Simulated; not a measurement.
Species: Am44+. Configuration: [Kr] 4d10 4f5. Calculated with a radial shooting solver on a logarithmic mesh with Libxc functionals: Dirac Kohn-Sham, exchange-only PBE, spin-unpolarised, spherical densities, finite nucleus; open shells fill j = l - 1/2 first; Fermi nuclear charge, rms radius 5.9048 fm.

Normalised radial functions P(r) = r R(r) (large component), r in bohr:

```
   r/bohr * 4p1/2, o 4d3/2 (the largest magnitude, 2.19, reaches the edge; | marks zero, & curves that meet)
0.0005297                             &
0.0006734                             o*
0.0008561                             o*
 0.001088                             o*
 0.001384                             o*
 0.001759                             o*
 0.002236                             o *
 0.002842                             o *
 0.003613                             o  *
 0.004593                             o   *
 0.005839                             o    *
 0.007423                             o     *
 0.009437                             o      *
    0.012                             |o       *
  0.01525                             |o        *
  0.01939                             | o        *
  0.02484                             |  o        *
  0.03158                             |     o   *
  0.04015                             |     * o
  0.05104                             *           o
  0.06489                     *       |              o
  0.08249              *              |               o
   0.1049             *               |            o
   0.1333                    *        |     o
   0.1695                       o     |     *
   0.2154           o                 |                   *
   0.2739    o                        |                          *
   0.3482      o                      |                      *
   0.4426              o              |            *
   0.5626                      o      |    *
   0.7153                           o |*
   0.9093                             &
```

4p1/2: eigenvalue -3096.3 eV, 2 radial nodes at r = 0.0504, 0.155 bohr, <r> = 0.288 bohr, 90 % of the charge inside 0.415 bohr. 4d3/2: eigenvalue -2521.4 eV, 1 radial node at r = 0.152 bohr, <r> = 0.308 bohr, 90 % of the charge inside 0.452 bohr.

The run behind this took 0.11 s on one thread (processor not recorded).
